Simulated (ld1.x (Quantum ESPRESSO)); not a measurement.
**Yb (Z = 70): ultrasoft pseudisation with PBE, scalar-relativistic reference atom.**

* Element: ytterbium (Yb)
* Generator: ld1.x (Quantum ESPRESSO) 7.5
* Type: ultrasoft
* Functional: PBE
* Relativity: scalar-relativistic
* Frozen core: [Xe]
* Valence charge: 16
* Reference configuration: 4f14 5d0 6s1 6p0 (charge +1)
* Partial waves: 6s (bound): rcut 2.65, rcutus 3.30 bohr; 6s channel at -0.3 Ry: rcut 2.65, rcutus 3.30 bohr; 6p (bound, empty): rcut 2.95, rcutus 4.05 bohr; 6p channel at 0.1 Ry: rcut 2.95, rcutus 4.05 bohr; 5d (bound, empty): rcut 2.50, rcutus 3.30 bohr; 5d channel at 0.05 Ry: rcut 2.50, rcutus 3.30 bohr; 4f (bound): rcut 1.10, rcutus 1.35 bohr; 4f channel at -0.2 Ry: rcut 1.10, rcutus 1.35 bohr
* Local potential: all-electron potential smoothed inside 1.85 bohr (lloc = -1)
* Core correction: Bessel-smoothed model core inside 1.20 bohr
* Augmentation charge: built from norm-conserving waves at rcut, not smoothed further

(1) Estimate the cutoffs (Ry, on a coarse ladder) from which the occupation-weighted sum of valence levels, in a spherical-Bessel basis at the reference potential, stays within 10 and 1 mRy of its value at 400 Ry.

(2) What does a ghost test show?

(3) Is the overlap operator S = 1 + Σ q|β⟩⟨β| positive definite (Bessel basis up to 400 Ry)?

(4) Which valence shell sets the plane-wave cutoff?

Results:

(1) 110 Ry and 160 Ry.

(2) Ghost states, extra bound levels that the all-electron valence spectrum of the same l lacks: s at -99.6 eV, p at -16.3 eV, d at -10.3 eV. A true bound ghost makes a file unfit for plane-wave use.

(3) Yes: its lowest eigenvalue is 0.17 (s channel).

(4) 4f: its level needs 100 Ry to come within 1 mRy, against 6 Ry for 6s.

Test run stopped at test 1 of 7 (negative rho).

Timing: the calculation behind this took 1.6 s of wall time on one thread (processor not recorded).
